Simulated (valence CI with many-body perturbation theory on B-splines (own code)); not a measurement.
# No31+: what the settings do

Calculated by valence CI with perturbative core correlation (CI+MBPT): three valence electrons over a frozen Dirac-Fock core [Xe] 4f14, radial functions for each j: 6 s, 6 p, 5 d, 5 f, 1 g, with the one-electron correlation potential Σ1, the two-electron term Σ2, the three-electron term Σ3, Breit, model QED; selected CI, second order for the rest, scaled by the run's own slope (own B-spline code, finite nucleus).

The last digits are not significant, and no measured levels were compared; by estimate large intervals hold to a few tenths of a per cent, small ones and those within an open d or f shell to about a per cent. Only levels of the ground parity were solved; by the run's estimate the other parity begins above the list, which can be wrong where configurations are misplaced.

The reference run has the lowest level (5d3/2^3) J=3/2 and an ionisation energy of 971.537 eV. Its largest variational space holds 2301 state functions.

Levels are named by their leading jj configuration (3d3/2^4 stands for four electrons in 3d with j = 3/2), which in mixed levels can hold well under half, so a name can repeat and another be missing. Letters in brackets count levels of one name in rising energy.

| Level | Reference (cm⁻¹) | Shift (cm⁻¹) |
| --- | --- | --- |
| (5d3/2^2 5d5/2) J=5/2 [a] | 158868 | +29 |
| (5d3/2^2 5d5/2) J=3/2 | 170870 | +17 |
| (5d3/2^2 5d5/2) J=7/2 | 182438 | +18 |
| (5d3/2^2 5d5/2) J=1/2 | 182901 | +7.0 |
| (5d3/2^2 5d5/2) J=9/2 | 182919 | +20 |
| (5d3/2^2 5d5/2) J=5/2 [b] | 232980 | -25 |
| (5d3/2 5d5/2^2) J=7/2 [a] | 337894 | +36 |
| (5d3/2 5d5/2^2) J=9/2 | 349382 | +34 |
| (5d3/2 5d5/2^2) J=3/2 [a] | 357893 | +18 |
| (5d3/2 5d5/2^2) J=1/2 | 364316 | +8.9 |
| (5d3/2 5d5/2^2) J=5/2 [a] | 366008 | +16 |
| (5d3/2 5d5/2^2) J=11/2 | 370545 | +26 |

The ionisation energy moves by +0.006 eV.

(1) Which of these changes was made?
A. Breit term on → off; QED terms on → off
B. averaging of valence orbitals over low configurations on → off
C. QED terms on → off

## Answers

(1) B. averaging of valence orbitals over low configurations on → off.

Run times: 4 timed runs behind this took 52 to 54 s of wall time each, on one thread of Arm Neoverse V1. The hosts were shared with other jobs.
